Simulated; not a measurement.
Bk2+, 95 electrons, occupied as [Xe] 4f14 5d10 5f9 6s1.5 6p6 6d0.5 (fractional occupations, a model configuration).

Calculated with a radial shooting solver on a logarithmic mesh with Libxc functionals: Dirac Kohn-Sham, PBE, spin-unpolarised, spherical densities, finite nucleus; open shells fill j = l - 1/2 first; Fermi nuclear charge, rms radius 5.82 fm (estimated from 0.836 A^(1/3) + 0.57 fm).

Energy parts (eV):
| part | energy |
|---|---|
| total | -876138.71 |
| kinetic | 1104676.24 |
| electron-nucleus | -2289420.40 |
| Hartree | 322982.00 |
| exchange-correlation | -14376.55 |

Orbitals (lengths in bohr, moments of r in powers of bohr; r(max) is where P^2 peaks; r(90%) holds 90 % of the orbital's charge):
| orbital | occ. | eigenvalue (eV) | r(90%) | <r^2> | r(max) |
|---|---|---|---|---|---|
| 1s1/2 | 2 | -131714.6 | 0.0235 | 0.0002249 | 0.007362 |
| 2s1/2 | 2 | -25119.46 | 0.0827 | 0.003282 | 0.04472 |
| 2p1/2 | 2 | -24299.91 | 0.0712 | 0.002229 | 0.03138 |
| 2p3/2 | 4 | -19303.76 | 0.0857 | 0.003388 | 0.04098 |
| 3s1/2 | 2 | -6458.045 | 0.201 | 0.02127 | 0.1266 |
| 3p1/2 | 2 | -6076.619 | 0.193 | 0.01897 | 0.1167 |
| 3p3/2 | 4 | -4909.526 | 0.220 | 0.02503 | 0.1356 |
| 3d3/2 | 4 | -4304.369 | 0.196 | 0.01865 | 0.1038 |
| 3d5/2 | 6 | -4075.011 | 0.203 | 0.02024 | 0.1088 |
| 4s1/2 | 2 | -1705.830 | 0.421 | 0.09752 | 0.2809 |
| 4p1/2 | 2 | -1529.571 | 0.422 | 0.09651 | 0.2762 |
| 4p3/2 | 4 | -1217.239 | 0.474 | 0.1228 | 0.3123 |
| 4d3/2 | 4 | -936.9717 | 0.478 | 0.1205 | 0.2993 |
| 4d5/2 | 6 | -880.6279 | 0.494 | 0.1286 | 0.3094 |
| 4f5/2 | 6 | -511.4806 | 0.491 | 0.1186 | 0.2599 |
| 4f7/2 | 8 | -496.1528 | 0.499 | 0.1224 | 0.2643 |
| 5s1/2 | 2 | -398.1657 | 0.849 | 0.4056 | 0.5757 |
| 5p1/2 | 2 | -326.7458 | 0.884 | 0.4349 | 0.5888 |
| 5p3/2 | 4 | -248.2922 | 0.998 | 0.5539 | 0.6618 |
| 5d3/2 | 4 | -143.3774 | 1.13 | 0.6813 | 0.7054 |
| 5d5/2 | 6 | -131.7035 | 1.17 | 0.7313 | 0.7286 |
| 5f5/2 | 6 | -19.7654 | 1.92 | 1.749 | 0.8889 |
| 5f7/2 | 3 | -18.2764 | 2.00 | 1.881 | 0.9075 |
| 6s1/2 | 1.5 | -69.5267 | 1.89 | 1.975 | 1.215 |
| 6p1/2 | 2 | -48.5083 | 2.13 | 2.466 | 1.319 |
| 6p3/2 | 4 | -36.1385 | 2.51 | 3.389 | 1.527 |
| 6d3/2 | 0.5 | -14.3065 | 3.92 | 7.702 | 2.084 |
| 6d5/2 | 0 | -13.5238 | 4.11 | 8.477 | 2.191 |

The highest occupied level is 6d3/2 at -14.306 eV. Summed over all electrons, <r^2> = 56.67 bohr^2, which gives a Langevin (diamagnetic) susceptibility term of -44.9 x 10^-6 cm^3/mol. The electron density at the nucleus is 9.451e+06 e/bohr^3.

The run behind this took 0.2 s of wall time on one thread (processor not recorded).
